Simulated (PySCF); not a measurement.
## Simulated characterisation data

- coordinates at the GFN2-xTB level
- σ from GIAO-PBE0/pcSseg-1
- J: B3LYP/pcJ-1 (spin–dipole term left out of most H,H and C,H couplings)
- program: PySCF
- averaged over atoms made equivalent by symmetry, fast rotation or ring inversion, non-relativistic Hamiltonian, no solvent model, single conformer

δ = σ(ref) − σ, references computed at the same level: TMS for ¹H (31.72 ppm), ¹³C (186.93 ppm). Multiplet labels drop J under 1 Hz and among equivalent protons, and merge close values. Unscaled 3J(H,H) run several per cent high. Where no couplings were computed, multiplicities follow the n + 1 count of equivalent neighbours, and m marks all less simple cases (inequivalent or close neighbours, rings, F or P nearby). Shifts are as computed. Against solution values, carbons near 30 ppm lie about +3 ppm off and those near 130 ppm about +5 ppm (rms about the fit 2.1 ppm; single classes can miss by 10 ppm). Of 1328 compounds with measured shifts, 309 miss one by over three times the rms of a fit or turn the order of signals round; such compounds aren't used in these exercises. Signals without a measured value on file couldn't be tested in this way; 1H shifts scatter by 0.2 ppm about their fit, and single ones miss by 0.5 ppm. Across acyclic CH2–CH2 and CH–CH2 bonds, 3J(H,H) assumes equally populated rotamers. OH and NH positions are gas-phase values without hydrogen bonding to other molecules.

Compound 1 (C6H8O). ¹H NMR (600 MHz, computed): δ 7.02 (m, 1H), 5.95 (m, 1H), 5.84 (m, 1H), 5.17 (s, 2H), 1.08 (s, 2H), 0.71 (br s, 1H). ¹³C{¹H} NMR (computed): δ 130.9 (CH2), 130.6 (CH), 125.9 (C), 114.6 (C), 62.6 (CH2), 7.9 (CH2). Structure: SMILES C1(C=C)=C(CO)C1.

Compound 2 (C2H8N2). ¹H NMR (600 MHz, computed): δ 2.51 (s, 4H), 0.45 (br s, 4H). ¹³C{¹H} NMR (computed): δ 56.2 (CH2). Structure: SMILES NCCN.

Compound 3 (C6H8O). ¹H NMR (600 MHz, computed): δ 5.78 (m, 1H), 5.73 (m, 1H), 2.27 (s, 3H), 1.95 (m, 3H). ¹³C{¹H} NMR (computed): δ 226.8 (C), 200.9 (C), 100.8 (CH), 95.9 (CH), 29.7 (CH3), 17.3 (CH3). Structure: `InChI=1S/C6H8O/c1-3-4-5-6(2)7/h3,5H,1-2H3`.

Wall times with 12 to 15 atoms in the input: PBE0/pcSseg-1 NMR shielding (3 runs), 6.3 to 26 s each; B3LYP/pcJ-1 indirect spin-spin coupling (2 runs), 16 to 49 s each. They ran on one thread of Arm Neoverse N1 (where recorded). The times give a sense of scale, and aren't a controlled comparison. Some hosts were shared with other jobs, which can slow a run.
